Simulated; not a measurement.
A set of 12 reactions (isomerisation), with CCSD(T)/CBS values in kJ/mol:

| reaction | ΔE |
| --- | --- |
| `C=C/C=C/C` → `C=C1CCC1` | 41.8 |
| `FC([SiH3])O[SiH3]` → `FC[SiH2]O[SiH3]` | -169.6 |
| `C=C/C=C/C` → `C=C=C(C)C` | 52.9 |
| `C[CH2][Ge][NH2]` → `C[N](C)[GeH]` | 79.4 |
| `[OH][AlH][O]CF` → `C[O][Al]([OH])[F]` | -217.6 |
| `CBO[SiH2]F` → `OB([SiH3])CF` | 362.7 |
| `BC(=C)SC` → `BCC(C)=S` | -17.1 |
| `C#CCOC=C` → `Cc1ccco1` | -234.3 |
| `C=CCCCC` → `C=CCC(C)C` | -4.7 |
| `C=C1N[SiH2]1` → `C1=C[SiH2]N1` | -88.3 |
| `C[O][Ge]([OH])([SiH3])[Cl]` → `C[O][GeH]([Cl])[O][SiH3]` | -80.4 |
| `[CH3][GeH]([OH])[BH]O` → `[CH3][GeH2][B](O)O` | -107.9 |

Isolated molecules relaxed with PBE0-D4/def2-TZVP; ΔE leaves out vibrations. CCSD(T)/CBS adds triple-zeta CCSD(T) − MP2 to the extrapolated MP2 energy (def2 sets, frozen cores). This one scheme is used for every species. Double bonds are as drawn, so ΔE can hold a change between cis and trans. DFT in def2-TZVPP. B3LYP here is the variant with VWN-RPA as its local correlation; programs differ in this. For Ge outer-core shells are correlated without core-valence functions, which leaves a few kJ/mol of doubt a bond. Scalar relativity is left out up to krypton. Each species was taken in one conformer, which may not be the lowest.

Question: Give the mean, mean absolute and largest difference (level minus CCSD(T)/CBS, kJ/mol) for: PBE-D4, r2SCAN-D4, B3LYP-D4, ωB97X-V, B2PLYP, PBE, r2SCAN, B3LYP, SCS-MP2/def2-TZVPP, CCSD(T)/def2-TZVPP, HF/def2-QZVPP, SCS-MP2/def2-QZVPP, MP2/CBS(def2), CCSD/CBS(def2). (Best estimate.)

Answer: the program gave:
| level | mean | mean absolute | largest |
| --- | --- | --- | --- |
| PBE-D4 | -0.4 | 15.0 | -44.7 |
| r2SCAN-D4 | -0.9 | 7.5 | -23.1 |
| B3LYP-D4 | 1.8 | 6.4 | 13.0 |
| ωB97X-V | -3.0 | 8.1 | -17.6 |
| B2PLYP | 1.4 | 2.7 | 8.5 |
| PBE | 0.5 | 14.5 | -43.6 |
| r2SCAN | -0.8 | 7.5 | -22.5 |
| B3LYP | 3.2 | 6.9 | 15.4 |
| SCS-MP2/def2-TZVPP | -0.6 | 3.3 | -10.4 |
| CCSD(T)/def2-TZVPP | -0.5 | 2.3 | -5.9 |
| HF/def2-QZVPP | 2.4 | 11.2 | -29.1 |
| SCS-MP2/def2-QZVPP | -0.4 | 4.0 | 15.5 |
| MP2/CBS(def2) | -2.0 | 6.3 | 19.9 |
| CCSD/CBS(def2) | -0.1 | 2.2 | 4.6 |

The largest T1 diagnostic in the set is 0.016, for `C[N](C)[GeH]` (customary mark 0.02).

CCSD(T)/CBS is a level of theory with its own doubt, and the functionals carry their triple-zeta basis error, so these figures describe this set and don't rank the functionals.

Wall-clock times of runs on species here (9 to 18 atoms): PBE-D4/def2-TZVPP single point (23 runs), 1.1 to 12 s each on 2 to 4 threads, plus one NVIDIA H100 GPU for 4 of the runs; r2SCAN-D4/def2-TZVPP single point (23 runs), 1.6 to 11 s each on 2 to 4 threads, plus one NVIDIA H100 GPU for 4 of the runs; MP2/def2-QZVPP single point (22 runs), 6.5 to 36 s each on 2 to 4 threads, plus one NVIDIA H100 GPU for 5 of the runs; PBE0-D4/def2-TZVP vibrational analysis (12 runs), 57 s to 4 min each on 2 to 4 threads, plus one NVIDIA H100 GPU for one of the runs. They ran on various AMD EPYC, Arm Neoverse and Intel Xeon processors (where recorded). Some hosts and some GPUs were shared with other jobs. The program was a development build.
